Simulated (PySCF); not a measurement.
Two species compared at the same levels of theory.

First species: C6H3OPS.
SMILES: `C#Cc1pcc(C=O)s1`

Second species: C₄H₇FSi₂.
Z-matrix (Å and degrees, GFN2-xTB geometry), rows numbered from 1:
```
F 
C   1  1.3683
C   2  1.3264  1  118.31
Si  3  1.8737  2  123.22  1  -179.95
C   4  1.8829  3  109.60  2    -0.13
C   5  1.3324  4  125.73  3     0.10
Si  6  1.8797  5  125.79  4    -0.04
H   3  1.0839  2  118.49  1    -0.00
H   4  1.4715  3  109.58  2   119.91
H   4  1.4712  3  109.61  2  -120.25
H   5  1.0865  4  115.81  3  -179.94
H   6  1.0864  5  118.72  4   179.98
H   7  1.4692  2  108.65  1    59.97
H   7  1.4691  2  108.62  1   -59.94
```

Levels: PBE0/pcSseg-1 for dipole moment, HOMO energy, LUMO energy and HOMO–LUMO gap; GFN2-xTB for rotational constant A and rotational constant C. Geometries: GFN2-xTB. Each structure is a single optimised conformer of the isolated species, non-relativistic unless stated; the electronic structure was computed with PySCF and density fitting.

Dipoles, sizes and rotational constants follow the conformer. The torsions of the flexible species, by atom-mapped SMILES:
- `[CH:1]#[C:2][c:3]1[p:4][cH:5][c:6]([CH:7]=[O:8])[s:9]1`: C5–C6–C7–O8 180°

Values for the first species:

```
Dipole moment         : 2.21 D
HOMO energy           : -7.15 eV
LUMO energy           : -2.90 eV
HOMO–LUMO gap         : 4.25 eV
Rotational constant A : 2.489 GHz
Rotational constant C : 0.639 GHz
```

Q: Estimate the same properties for the second species, and the change in each.

A: 
```
             property      first     second  second less first
        dipole moment     2.21 D     1.85 D            -0.36 D
          HOMO energy   -7.15 eV   -7.74 eV           -0.59 eV
          LUMO energy   -2.90 eV   -1.03 eV           +1.87 eV
        HOMO–LUMO gap    4.25 eV    6.71 eV           +2.46 eV
rotational constant A  2.489 GHz  2.464 GHz         -0.025 GHz
rotational constant C  0.639 GHz  0.998 GHz         +0.359 GHz
```

On the first: A dipole of 2.21 D is allowed in Cs, and pure rotational transitions are dipole-allowed. The dipole matches unit charges of opposite sign 0.46 Å apart (1 e·Å = 4.8032 D).

On the second: In atomic units the dipole is 0.73 e·bohr (1 au = 2.5417 D).

Timing: of two timed runs behind this (PBE0/pcSseg-1 NMR shielding; inputs of 12 to 14 atoms), the shorter took 15 s of wall time and the longer 28 s, on one thread (processor not recorded).
